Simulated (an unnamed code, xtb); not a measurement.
# Relative energy of two isomers of CH5BFGe

Structure X is `FB[CH2][GeH2]`, a doublet and structure Y is `[CH3][GeH][BH]F`, a doublet. Both are isolated molecules in the gas phase, relaxed with B3LYP/6-31G*; the shapes shown needn't be the lowest conformers.

X (Å):

```json
{"atom": "C", "x (Å)": "0.2317", "y (Å)": "0.9802", "z (Å)": "-2.0708"}
{"atom": "B", "x (Å)": "-0.2618", "y (Å)": "0.1566", "z (Å)": "-0.8515"}
{"atom": "F", "x (Å)": "-1.5342", "y (Å)": "-0.2486", "z (Å)": "-0.7915"}
{"atom": "Ge", "x (Å)": "-0.0425", "y (Å)": "2.8920", "z (Å)": "-1.5306"}
{"atom": "H", "x (Å)": "0.4349", "y (Å)": "-0.1153", "z (Å)": "0.0850"}
{"atom": "H", "x (Å)": "-0.3502", "y (Å)": "0.8243", "z (Å)": "-2.9840"}
{"atom": "H", "x (Å)": "1.3012", "y (Å)": "0.8760", "z (Å)": "-2.2713"}
{"atom": "H", "x (Å)": "0.8314", "y (Å)": "3.2577", "z (Å)": "-0.2934"}
{"atom": "H", "x (Å)": "-1.5372", "y (Å)": "3.1694", "z (Å)": "-1.1910"}
```

Y (Å):

```xyz
9

C     0.1202   -2.6708   -0.0169
B    -0.3839    0.7394    0.9085
F    -1.3885    0.4595    1.7403
Ge    0.5851   -0.7524   -0.0456
H    -0.6701   -2.8480    0.7163
H    -0.2290   -2.9866   -1.0044
H     0.9975   -3.2667    0.2499
H     1.6928   -0.4260   -1.0771
H    -0.0594    1.8825    0.7644
```

Runs give these differences E(Y) − E(X): GFN2-xTB +5.1 kcal/mol; HF/STO-3G −2.9 kcal/mol (at GFN2-xTB geometries); r2SCAN-D4/def2-SVP +5.0 kcal/mol (at GFN2-xTB geometries).

Q: Which of the two would you expect CCSD(T)/def2-SVP + ΔMP2/def2-TZVPP electronic energies to favour?

A: Structure X; the calculation gives E(Y) − E(X) = +3.8 kcal/mol.

The same difference at several levels:

```csv
level,geometry,E(Y) − E(X) (kcal/mol),departure from the last row (kcal/mol),"job, with rough time for the two"
GFN2-xTB,GFN2-xTB,+5.1,+1.3,optimisation
HF/STO-3G,GFN2-xTB,−2.9,−6.7,"single point, 0.4 s"
r2SCAN-D4/def2-SVP,GFN2-xTB,+5.0,+1.2,"single point, 3 s"
B3LYP/6-31G*,B3LYP/6-31G*,+3.3,−0.5,"optimisation, 87 s"
HF/def2-SVP,B3LYP/6-31G*,+8.5,+4.7,part of the CCSD(T) run
MP2/def2-SVP,B3LYP/6-31G*,+6.9,+3.1,part of the CCSD(T) run
CCSD(T)/def2-SVP,B3LYP/6-31G*,+6.4,+2.5,single point
CCSD(T)/def2-SVP + ΔMP2/def2-TZVPP,B3LYP/6-31G*,+3.8,,"single point, 39 s"
```

As drawn, Y has 1 B–Ge, 1 C–H in place of 1 C–B, 1 Ge–H.

HF/STO-3G puts the two in the other order. The largest departure from CCSD(T)/def2-SVP + ΔMP2/def2-TZVPP is that of HF/STO-3G, 6.7 kcal/mol. The last row adds to CCSD(T) the change of the MP2 difference between the two basis sets, here −2.5 kcal/mol.

With harmonic frequencies from B3LYP/6-31G* (ideal gas, rigid rotor, one conformer each, 298.15 K, 1 atm): on the last row, ΔE + ΔZPE = +5.0 kcal/mol. A mode under 50 cm⁻¹ makes harmonic enthalpies and free energies unreliable, so none is given.

Open shells are spin-unrestricted. The correlated steps freeze 12 core orbitals; the filled d shell of Ge is correlated, in a basis made for valence electrons. Run with the unnamed code, xtb 6.7.1; the last row on 2 threads of Intel(R) Xeon(R) 6975P-C (Granite Rapids) on a shared host.
